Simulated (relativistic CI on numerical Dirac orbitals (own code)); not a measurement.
Method of calculation: Dirac-Coulomb-Breit CI, KLI orbitals optimised for each configuration, model QED, unscaled Slater integrals (own radial code, finite nucleus).

The strongest absorption lines from the ground level of an ion, among the configurations computed and to levels below about 221 eV (vacuum wavelength in nm, gf): 5.7410 (0.051), 5.9414 (4.9), 5.9554 (3.1), 6.0260 (0.05), 6.5833 (0.05), 6.8248 (0.04), 7.7038 (0.57).

Q: Which ion is it?
A. No XXIX
B. No XXXIII
C. No XXXI
D. Cm XXV

A: C. No XXXI has 72 electrons and the ground level 5s2 5p6 5d4 3P_0; the strongest line goes to 5s2 5p5 5d5 3D°_1. The pattern of lines fixes the number of electrons, and along that sequence the line energies rise steadily with the charge (about as its square where n changes within one kind of shell, about linearly where n is kept but much faster in heavy ions where fine structure, which grows about as Z⁴, sets the gap, and irregularly where shells cross), which fixes Z. Configurations outside the model, such as inner-shell arrays, can give stronger lines. At this charge energies of transitions that change n are usually good to better than 1 %, and those within a shell (Δn = 0) to a few per cent. Terms inside the open d or f shell come out 10 to 20 % too wide with unscaled integrals.

LS names give the leading component of a level, which can be under half, so a name can repeat, a term be missing and a line seem to break the LS rules.

Timing: the run behind this needed 3.7 s on one thread of Arm Neoverse N1. The host was shared with other jobs.
